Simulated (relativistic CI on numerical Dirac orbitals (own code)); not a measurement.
# Electric-dipole lines of Lv¹¹⁺

Computed by Dirac-Coulomb-Breit CI, separate exchange-only KLI orbitals for each configuration, model QED, unscaled Slater integrals (own radial code, finite nucleus).

CI space (outside the closed core [Xe] 4f14 5d10 5f14): 6s²6p⁶6d⁵, 6s²6p⁶6d⁴7s, 6s²6p⁶6d⁴6f, 6s²6p⁶6d⁴7p, 6s²6p⁵6d⁶, 6s²6p⁶6d³7s7p, 6s²6p⁶6d³6f7s, 6s²6p⁶6d⁴8s, 6s6p⁶6d⁶, 6s²6p⁶6d³7s², 6s²6p⁶6d²6f7s², 6s²6p⁶6d²7s²7p, 6s²6p⁶6d²7s²8s, 6p⁶6d⁷, 6p⁵6d⁸. Double excitations out of closed p, d and f shells are left out; levels of such configurations are missing from the list, as are those of other unlisted configurations, and high levels can miss mixing partners.

```
λ vac (nm)                   Lower                      Upper   A (s⁻¹)  log gf  S velocity/length
    20.531     6s²6p⁶6d⁵ ⁴P5/2 [1]   6s²6p⁶6d⁴7p ²F°7/2 [172]  1.23e+10   -0.21               0.69
    22.428     6s²6p⁶6d⁵ ⁶S5/2 [2]   6s²6p⁶6d⁴7p ⁶P°3/2 [169]  4.03e+10    0.08               0.81
    22.480     6s²6p⁶6d⁵ ⁴G7/2 [3]   6s²6p⁶6d⁴7p ⁴F°5/2 [184]  3.25e+10    0.17               0.81
    22.537    6s²6p⁶6d⁵ ²H11/2 [5]   6s²6p⁶6d⁴7p ²G°9/2 [187]  5.09e+10    0.59               0.81
    22.678     6s²6p⁶6d⁵ ⁴P5/2 [1]   6s²6p⁶6d⁴7p ²P°3/2 [141]  3.81e+10    0.07               0.81
    22.707    6s²6p⁶6d⁵ ²H11/2 [5]  6s²6p⁶6d⁴7p ⁴G°11/2 [183]  1.17e+10    0.04               0.79
    22.723     6s²6p⁶6d⁵ ⁴G9/2 [6]   6s²6p⁶6d⁴7p ²F°7/2 [188]  3.89e+10    0.38               0.82
    23.044     6s²6p⁶6d⁵ ²F7/2 [9]   6s²6p⁶6d⁴7p ²F°7/2 [191]  1.99e+10    0.10               0.82
    28.290     6s²6p⁶6d⁵ ⁴G7/2 [3]   6s²6p⁶6d⁴7p ²F°7/2 [127]  8.21e+09   -0.10               0.58
    28.383     6s²6p⁶6d⁵ ⁶S5/2 [2]   6s²6p⁶6d⁴7p ⁴G°5/2 [116]  1.49e+10    0.03               0.57
    28.514     6s²6p⁶6d⁵ ⁴P5/2 [1]    6s²6p⁶6d⁴7p ²D°5/2 [98]  2.05e+10    0.18               0.58
    28.514     6s²6p⁶6d⁵ ⁶S5/2 [2]   6s²6p⁶6d⁴7p ⁴H°7/2 [114]  9.50e+09   -0.03               0.57
    28.780     6s²6p⁶6d⁵ ⁴P5/2 [1]    6s²6p⁶6d⁴7p ²F°7/2 [96]  1.61e+10    0.20               0.57
    28.788   6s²6p⁶6d⁵ ²I13/2 [18]  6s²6p⁶6d⁴7p ²H°11/2 [154]  1.66e+10    0.39               0.58
    28.792     6s²6p⁶6d⁵ ⁴G7/2 [3]   6s²6p⁶6d⁴7p ²G°9/2 [124]  6.49e+09   -0.09               0.57
    28.865    6s²6p⁶6d⁵ ²H11/2 [5]  6s²6p⁶6d⁴7p ²H°11/2 [125]  1.92e+10    0.46               0.57
    29.244     6s²6p⁶6d⁵ ⁴G9/2 [6]  6s²6p⁶6d⁴7p ²H°11/2 [125]  6.49e+09    0.00               0.57
    29.382   6s²6p⁶6d⁵ ²I13/2 [18]  6s²6p⁶6d⁴7p ²K°13/2 [150]  1.00e+10    0.26               0.59
    29.399     6s²6p⁶6d⁵ ⁴P5/2 [1]    6s²6p⁶6d⁴7p ⁴P°3/2 [93]  1.28e+10   -0.18               0.58
    34.111  6s²6p⁶6d⁴7s ⁴F9/2 [41]  6s²6p⁶6d⁴7p ⁴G°11/2 [183]  2.54e+10    0.73               0.74
```

Terms are leading LS components. Brackets give the number of a level in order of energy, since labels repeat. The list gives strong lines, with weight on those to low levels, among the lowest 200 of 1774 levels, so that lines to higher ones, which can be the strongest, are missing. Levels whose partners in the same complex of configurations lie outside the list can be far off, and so can their lines. Rates are taken at the computed energies, electric ones in the length gauge. A velocity-to-length ratio far from 1 marks an uncertain rate.

At this charge energies of transitions that change n are usually good to better than 1 %, and those within a shell (Δn = 0) to a few per cent. Terms inside the open d or f shell come out 10 to 20 % too wide with unscaled integrals. Levels and lines within the n = 5 or 6 shells can be off by up to 10 % or somewhat more, and those that change n by about 2 %, since core polarisation is missing.

LS names give the leading component of a level, which can be under half, so a name can repeat, a term be missing and a line seem to break the LS rules.

Run time: the calculation behind this took 3.7 s of wall time on one thread of Arm Neoverse N1. The host was shared with other jobs, which can slow a run.
